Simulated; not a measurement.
System: C$_{6}$H$_{11}$, net charge 0, doublet state. It need not be the lowest isomer of its formula. 
Geometry from a B3LYP-D3(BJ)/def2-TZVP optimisation:
SMILES: C(=[C]/C(C)C)/C
```xyz
17

C      2.4890    -0.4565    -0.4312
C      1.5606    -0.3038     0.7532
C      0.2769    -0.0635     0.6894
C     -0.8066     0.1552    -0.2829
C     -1.4187     1.5555    -0.1354
C     -1.8829    -0.9347    -0.1782
H      1.9595    -0.3416    -1.3766
H      3.2874     0.2893    -0.3933
H      2.9649    -1.4406    -0.4231
H      2.0292    -0.4080     1.7311
H     -0.3606     0.0894    -1.2892
H     -2.1888     1.7160    -0.8925
H     -1.8777     1.6690     0.8485
H     -0.6588     2.3296    -0.2451
H     -2.6544    -0.7819    -0.9355
H     -1.4521    -1.9265    -0.3182
H     -2.3580    -0.9079     0.8042
```
Charge 0, spin multiplicity 2.

Property: atomisation energy (electronic, to ground-state atoms), in eV. Valence correlation only, unless marked. UHF or UKS for open shells. No spin-orbit coupling. Non-relativistic. The coupled-cluster limit lacks core correlation, which all-electron functionals hold. Basis-set limits of correlation are two-point, X^-3; Hartree-Fock from the larger set. The bracket is a focal-point correction in the basis named.

| level | program | atomisation energy (eV) | minus last row |
|---|---|---|---|
| BLYP/def2-TZVPD | unnamed code | 69.80 | -0.84 |
| CAM-B3LYP-D3(BJ)/def2-TZVPD | unnamed code + dftd3 | 71.06 | 0.42 |
| MP2/6-31G* | unnamed code | 65.38 | -5.26 |
| RI-MP2/CBS(cc-pVTZ,cc-pVQZ) | unnamed code | 71.13 | 0.49 |
| CCSD/cc-pVTZ | unnamed code | 68.25 | -2.39 |
| CCSD(T)/STO-3G | unnamed code | 73.97 | 3.33 |
| RI-MP2/CBS(cc-pVTZ,cc-pVQZ)+[CCSD(T)-MP2]/cc-pVTZ | unnamed code | 70.64 | 0.00 |

The UHF reference is spin-contaminated (<S^2> 0.15 over the pure value in the largest basis).
